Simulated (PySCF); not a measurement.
Isomers of C5H6N2 and their computed core-level spectra.

Computed, not measured: PySCF 2.14.0, delta-SCF UKS SCAN, pcX-2 on the ionised atom, pcseg-1 elsewhere, spin-free X2C. Geometries: GFN2-xTB; isolated species, one conformer each.

Line lists (1s up to Mg, 2p3/2 beyond; areas count atoms within a level, one atom standing for each set equivalent by bonding):
1. C 1s: 291.42 (area 1), 291.60 (area 1), 291.96 (area 1), 292.23 (area 1), 292.35 (area 1) eV; N 1s: 404.68 (area 1), 405.08 (area 1) eV
2. C 1s: 290.31 (area 1), 290.34 (area 1), 290.48 (area 1), 290.66 (area 1), 291.60 (area 1) eV; N 1s: 404.29 (area 1), 405.70 (area 1) eV
3. C 1s: 290.26 (area 1), 291.99 (area 1), 292.02 (area 1), 292.22 (area 1), 292.38 (area 1) eV; N 1s: 404.96 (area 1), 405.53 (area 1) eV

Structures:
A. `C=NC(=C)CC#N`
B. `Nc1cccnc1`
C. `CN[C@@H]1C=C1C#N`

Task: Match each list to its structure.

Result: 
- 1 = C: another candidate has the same counts of sites, so positions decide. C 1s: 291.42 alkene CH carbon, 291.60 N-methyl carbon, 291.96 fully substituted alkene carbon, 292.23 nitrile carbon, 292.35 sp3 carbon bound to nitrogen; N 1s: 404.68 nitrile nitrogen, 405.08 secondary amine nitrogen.
- 2 = B: another candidate has the same counts of sites, so positions decide. C 1s: 290.31 aromatic CH carbon, 290.34 aromatic CH carbon, 290.48 aromatic CH next to a ring nitrogen, 290.66 aromatic CH next to a ring nitrogen, 291.60 aromatic carbon bearing nitrogen; N 1s: 404.29 pyridine-type nitrogen, 405.70 aniline-type nitrogen.
- 3 = A: another candidate has the same counts of sites, so positions decide. C 1s: 290.26 terminal =CH2 carbon, 291.99 vinylic carbon bearing nitrogen, 292.02 imine carbon, 292.22 nitrile carbon, 292.38 sp3 carbon next to a nitrile; N 1s: 404.96 nitrile nitrogen, 405.53 imine nitrogen.

4 of these hole states are spin-contaminated (⟨S²⟩ up to 0.87, against 0.75; counted from 0.85) and less certain.

Time and hardware: 3 timed runs behind this (inputs of 13 atoms) took 95 s to 2.5 min of wall time each, on one thread of Arm Neoverse N1 (where recorded). Some hosts were shared, so the times are rough.
